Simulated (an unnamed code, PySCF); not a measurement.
Species: CaF, charge 1, multiplicity 1. 
Structure (B3LYP-D3(BJ)/def2-TZVP (unnamed code) minimum search):
```
Ca
F 1 1.8817
```
Charge +1, spin multiplicity 1.

Property: vertical triplet-singlet gap (E(triplet) - E(singlet); each state is the SCF solution reached for its spin), in kJ/mol. Correlated levels leave the core frozen; radicals and triplets are spin-unrestricted; no spin-orbit term is included. The frozen core is the preceding noble-gas configuration, with the filled d and f shells of earlier blocks. The outer core of K, Ca and their heavier congeners is not correlated, a term that matters for these elements. No relativistic terms. CBS(X,Y): correlation extrapolated as X^-3; Hartree-Fock from the larger set. [CCSD(T)-MP2]/basis is that difference in the basis named.

| level | program | vertical triplet-singlet gap (kJ/mol) |
|---|---|---|
| HF/def2-TZVPPD | unnamed code | 512.7 |
| HF/def2-QZVPPD | unnamed code | 516.7 |
| PBE/def2-TZVPD | unnamed code | 712.5 |
| r2SCAN/def2-TZVPD | unnamed code | 700.3 |
| M06-2X/def2-TZVPD | PySCF | 679.4 |
| MP2/def2-SVPD | unnamed code | 732.1 |
| MP2/def2-QZVPPD | unnamed code | 739.8 |
| RI-MP2/def2-TZVPPD | unnamed code | 726.6 |
| RI-MP2/def2-QZVPPD | unnamed code | 739.8 |
| SCS-MP2/def2-TZVPPD | unnamed code | 710.4 |
| CCSD/def2-SVPD | unnamed code | 695.0 |
| CCSD/def2-TZVPPD | unnamed code | 682.7 |
| CCSD(T)/def2-TZVPPD | unnamed code | 695.0 |
| RI-MP2/CBS(def2-TZVPPD,def2-QZVPPD)+[CCSD(T)-MP2]/def2-QZVPPD | unnamed code | 715.0 |
